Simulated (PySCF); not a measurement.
How do the members of this family differ from one of them?

PySCF, B3LYP/def2-SVPD, density fitting, gas phase; each molecule at its own PBE0-D3(BJ)/def2-SVP geometry, one conformer. Singlet excitations by full TDDFT with frozen cores and triplets by Tamm–Dancoff TDDFT. 

Torsions of the conformers computed, which needn't be the lowest (atom-mapped SMILES):
- `[F:1][CH:2]([F:3])[c:4]1[cH:5][cH:6][cH:7][c:8]2[c:9]1[CH:10]=[CH:11][SiH2:12]2`: F1–C2–C4–C5 120°
- `[SiH3:1][O:2][c:3]1[cH:4][cH:5][cH:6][c:7]2[c:8]1[CH:9]=[CH:10][SiH2:11]2`: Si1–O2–C3–C4 -2°
- `[O:1]=[CH:2][c:3]1[cH:4][cH:5][cH:6][c:7]2[c:8]1[CH:9]=[CH:10][SiH2:11]2`: O1–C2–C3–C4 0°
- `[OH:1][B:2]([OH:3])[c:4]1[cH:5][cH:6][cH:7][c:8]2[c:9]1[CH:10]=[CH:11][SiH2:12]2`: O1–B2–C4–C5 -33°, H–O1–B2–O3 -1°, H–O3–B2–O1 173°
- `[O:1]=[C:2]([OH:3])[c:4]1[cH:5][cH:6][cH:7][c:8]2[c:9]1[CH:10]=[CH:11][SiH2:12]2`: O1–C2–C4–C5 -2°, H–O3–C2–O1 0°

Reference: `C#Cc1cccc2c1C=C[SiH2]2`, with HOMO energy -6.43 eV, LUMO energy -1.81 eV, lowest singlet excitation 4.05 eV, lowest triplet excitation 2.89 eV, mean polarisability 147.1 au and dipole moment 0.22 D.

Changes against it:

```json
{"molecule": "O=Cc1cccc2c1C=C[SiH2]2", "Δ HOMO energy (eV)": "-0.44", "Δ LUMO energy (eV)": "-0.50", "Δ lowest singlet excitation (eV)": "-0.47", "Δ lowest triplet excitation (eV)": "+0.04", "Δ mean polarisability (au)": "-10.1", "Δ dipole moment (D)": "+2.93"}
{"molecule": "OB(O)c1cccc2c1C=C[SiH2]2", "Δ HOMO energy (eV)": "-0.10", "Δ LUMO energy (eV)": "0.00", "Δ lowest singlet excitation (eV)": "+0.17", "Δ lowest triplet excitation (eV)": "+0.05", "Δ mean polarisability (au)": "-5.7", "Δ dipole moment (D)": "+0.70"}
{"molecule": "O=C(O)c1cccc2c1C=C[SiH2]2", "Δ HOMO energy (eV)": "-0.29", "Δ LUMO energy (eV)": "-0.28", "Δ lowest singlet excitation (eV)": "+0.11", "Δ lowest triplet excitation (eV)": "+0.02", "Δ mean polarisability (au)": "-6.2", "Δ dipole moment (D)": "+1.40"}
```

Rows whose labels were lost:

```tsv
row	Δ HOMO energy (eV)	Δ LUMO energy (eV)	Δ lowest singlet excitation (eV)	Δ lowest triplet excitation (eV)	Δ mean polarisability (au)	Δ dipole moment (D)
P	+0.25	+0.18	-0.05	-0.01	+5.8	+1.19
Q	-0.25	-0.07	+0.25	+0.08	-14.8	+1.78
```

Problem. Which row belongs to which of `FC(F)c1cccc2c1C=C[SiH2]2` and `[SiH3]Oc1cccc2c1C=C[SiH2]2`?

Solution. P = `[SiH3]Oc1cccc2c1C=C[SiH2]2` and Q = `FC(F)c1cccc2c1C=C[SiH2]2`. P and Q are told apart most clearly by the mean polarisability (+5.8 against -14.8 au).

Timing: 6 timed runs behind this (TDDFT B3LYP/def2-SVPD; inputs of 19 to 21 atoms) took 1.9 to 4.2 min of wall time each (median 2.3 min), on one thread of various Arm Neoverse processors. The hosts were shared, so the times are rough.
